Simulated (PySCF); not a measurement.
Species: C₂H₅BrSi₂.
Bonds: Si1–C2, C2–C3 (triple), C3–Si4, Si4–Br5. Hydrogens: H6, H7, H8 on Si1; H9, H10 on Si4.

Method: PBE0-D3(BJ)/def2-SVP geometry optimisation, gas phase (PySCF); density fitting, grid level 1; the optimiser is geomeTRIC in internal coordinates, started from a GFN2-xTB structure with every atom displaced at random (about 0.01 Å).

Step 0: E = -87924.2523 eV
```
atom  x, y, z in Å  |  force x, y, z in eV/Å
Si1     2.4894    0.2170    0.2701   -1.436   0.707  -0.471
C2      0.6418    0.0353   -0.0128    0.487  -0.054   0.048
C3     -0.5607   -0.0989   -0.2098    1.010   0.072  -0.014
Si4    -2.3222   -0.2858   -0.4460   -0.813   0.207   0.939
Br5    -3.3165    0.2495    1.4893   -0.018   0.016   0.065
H6      2.7099    1.6454    0.6202    0.149   0.023   0.073
H7      2.8702   -0.6733    1.3400    0.342  -0.551   0.656
H8      3.1427   -0.1014   -1.0008    0.338  -0.156  -0.365
H9     -2.7271   -1.6696   -0.6663    0.002  -0.512  -0.350
H10    -2.8769    0.6608   -1.4048   -0.063   0.248  -0.582
```

Question: Estimate the geometry and energy of step 1. (The exact step hangs on the optimiser's Hessian estimate; all steps are aligned on step 0, rigid shifts and turns removed.)

Answer: E = -87924.3673 eV, largest force 0.331 eV/Å
```
atom  x, y, z in Å  |  force x, y, z in eV/Å
Si1     2.4631    0.2377    0.2154   -0.107  -0.193   0.248
C2      0.6381    0.0336    0.0278    0.229   0.130  -0.054
C3     -0.5745   -0.0804   -0.0902   -0.005   0.003   0.051
Si4    -2.3699   -0.2655   -0.3533    0.017  -0.013  -0.102
Br5    -3.5131    0.2314    1.4884    0.032  -0.023  -0.033
H6      2.7834    1.6413    0.5923   -0.035   0.059  -0.029
H7      2.8958   -0.6764    1.3186    0.042   0.053  -0.095
H8      3.1637   -0.1216   -1.0490   -0.049  -0.004  -0.035
H9     -2.6550   -1.6731   -0.7245   -0.056  -0.064   0.025
H10    -2.7812    0.6520   -1.4466   -0.069   0.051   0.025
```

The energy changes by -0.1150 eV. The first-order estimate −F·Δx gives -0.2689 eV and the mean of the old and new forces, exact on a quadratic surface, -0.1145 eV. The step makes an angle of 72° with the force vector and moves no atom by more than 0.197 Å.

What follows is the cost of the whole optimisation. On one thread of an Intel Xeon Platinum 8488C, on a shared host, this took 91 s and 0.51 GiB of memory at its peak.
